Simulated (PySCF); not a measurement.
# Removing an electron from `C=C(C)[SiH2]N[SiH3]`

Compound: C₃H₁₁NSi₂.
Structure used (PBE0-D3(BJ)/def2-SVP), in Å, numbered top down from 1:
```
atom  x, y, z in Å
C1    -1.4248    0.0611    1.1415
C2    -1.4482    0.1462   -0.1956
C3    -2.6475    0.6349   -0.9550
Si4    0.0827   -0.3511   -1.1683
N5     1.4046   -0.8419   -0.1464
Si6    2.5602    0.1803    0.6586
H7    -0.5390   -0.2991    1.6752
H8    -2.2879    0.3478    1.7556
H9    -3.4790    0.9015   -0.2844
H10   -2.4006    1.5225   -1.5620
H11   -3.0114   -0.1309   -1.6612
H12   -0.2531   -1.4904   -2.0808
H13    0.5116    0.8121   -2.0072
H14    1.4580   -1.8376    0.0491
H15    3.9691   -0.1763    0.3010
H16    2.2750    1.5790    0.2237
H17    2.4489    0.1014    2.1503
```

Level: wB97X-D/def2-SVPD (PySCF). Frontier orbitals with their largest atomic shares (Löwdin; up to four atoms above 4 %):

| orbital | ε (eV) | main atoms |
| --- | --- | --- |
| HOMO−3 | -11.26 | Si4 23 %, H12 17 %, Si6 17 %, H16 10 % |
| HOMO−2 | -10.75 | C2 21 %, Si4 16 %, C1 12 %, N5 10 % |
| HOMO−1 | -9.33 | C1 36 %, C2 34 %, C3 8 %, Si4 6 % |
| HOMO | -9.26 | ? |
| LUMO | 1.62 | C1 28 %, C2 25 %, Si4 11 %, H8 5 % |
| LUMO+1 | 1.72 | Si6 23 %, Si4 17 %, C1 10 %, H14 9 % |
| LUMO+2 | 2.25 | Si6 18 %, C3 15 %, Si4 13 %, H12 6 % |

What vertical ionisation energy does ΔSCF give, and how far is −ε(HOMO) from it?

ΔSCF: 9.35 eV (903 kJ/mol; threshold wavelength 133 nm); ⟨S²⟩ of the doublet left behind is 0.760, against 0.75 for a pure doublet. −ε(HOMO) is 9.26 eV, 0.09 eV below it. For the exact functional −ε(HOMO) would equal the first vertical ionisation energy; wB97X-D (range-separated hybrid) comes within 0.09 eV of that here.

On which atoms does the HOMO lie?

N5 (nitrogen bridging silicon atoms) 47 %, Si6 (SiH3 silicon) 10 %, Si4 (SiH2 silicon) 9 %, C2 (fully substituted alkene carbon) 9 %. The HOMO−1 lies 0.07 eV lower.

With α = 98.1 au, estimate the like-pair dispersion coefficient by London's formula C6 = (3/4)α²I.

I = 0.3438 Eh, so C6 ≈ 2480 au, a rough estimate.

What total energies stand behind the ΔSCF value?

E(N) = -754.33402 Eh and E(N − 1) = -753.99025 Eh at the same geometry, 0.34377 Eh apart.

The structure is a single PBE0-D3(BJ)/def2-SVP conformer in the gas phase; no vibrational or solvent corrections.

The pairwise dispersion term of wB97X-D wasn't added to the energies; at a given geometry it leaves orbitals and properties as they are.

Run time: the TDDFT wB97X-D/def2-SVPD run behind this (17 atoms in its input) took 2.5 min on one thread (processor not recorded).
